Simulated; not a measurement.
Geometry optimisation, RKS PBE-D4/def2-SVP.

Input:

```yaml
crystal:
  periodic: [false, false, false]
  atoms:
    - { symbol: Si, position_ang: [0.09995, 0.435042, -0.117605] }
    - { symbol: H, position_ang: [0.434512, -2.275237, -0.092333] }
    - { symbol: C, position_ang: [1.38695, 0.404949, -1.252991] }
    - { symbol: H, position_ang: [0.736265, -1.752483, -0.472441] }
    - { symbol: C, position_ang: [0.369457, 0.246928, 1.730455] }
    - { symbol: C, position_ang: [-1.704262, 0.374979, -0.638403] }
    - { symbol: H, position_ang: [1.215371, 0.506206, -2.336842] }
    - { symbol: H, position_ang: [2.443273, 0.399821, -0.938506] }
    - { symbol: H, position_ang: [-0.102703, -0.694157, 2.090634] }
    - { symbol: H, position_ang: [-0.080162, 1.087826, 2.30019] }
    - { symbol: H, position_ang: [1.45358, 0.204544, 1.960381] }
    - { symbol: H, position_ang: [-2.139484, -0.617099, -0.393721] }
    - { symbol: H, position_ang: [-1.804166, 0.538839, -1.72883] }
    - { symbol: H, position_ang: [-2.308782, 1.139641, -0.110288] }
basis:
  gaussian: { orbitals: def2-SVP }
hamiltonian:
  xc: pbe
  dispersion: d4
relax:
  f_tol: 0.03
  max_steps: 50
output:
  orbitals: {}
```

Run as:

```bash
$ dft run input.yaml --threads 2 --pin off --max-ram 3072MiB --backend cpu --events-out ev --progress --plain --runs-dir out
```

Where does it end, and by what steps?

The forces met the threshold. The force dipped under the threshold on the way, but the program's further checks kept it going. After 9 steps the energy has fallen by 0.294 eV; H2 moved furthest, 0.79 Å.

| step | energy less start (eV) | largest force component (eV/Å) | accepted |
| --- | --- | --- | --- |
| 0 | 0.0000 | 2.254 | yes |
| 1 | -0.1897 | 0.323 | yes |
| 2 | -0.2559 | 0.347 | yes |
| 3 | -0.2783 | 0.368 | yes |
| 4 | -0.1599 | 2.403 | no |
| 5 | -0.2884 | 0.111 | yes |
| 6 | -0.2923 | 0.028 | yes |
| 7 | -0.2934 | 0.018 | yes |
| 8 | -0.2937 | 0.023 | yes |
| 9 | -0.2937 | 0.022 | yes |

```xyz
14
Properties=species:S:1:pos:R:3
Si 0.132 0.492 -0.127
H 0.213 -3.030 -0.085
C 1.420 0.682 -1.252
H 0.507 -2.393 -0.408
C 0.415 0.339 1.726
C -1.671 0.388 -0.652
H 1.244 0.773 -2.336
H 2.473 0.746 -0.932
H 0.043 -0.637 2.103
H -0.121 1.136 2.283
H 1.495 0.414 1.960
H -2.109 -0.592 -0.369
H -1.762 0.507 -1.749
H -2.279 1.176 -0.162
```

Time of the run: 14 s on 2 threads of Intel(R) Xeon(R) Platinum 8488C (Sapphire Rapids), on a shared host, peak memory 0.17 GiB.
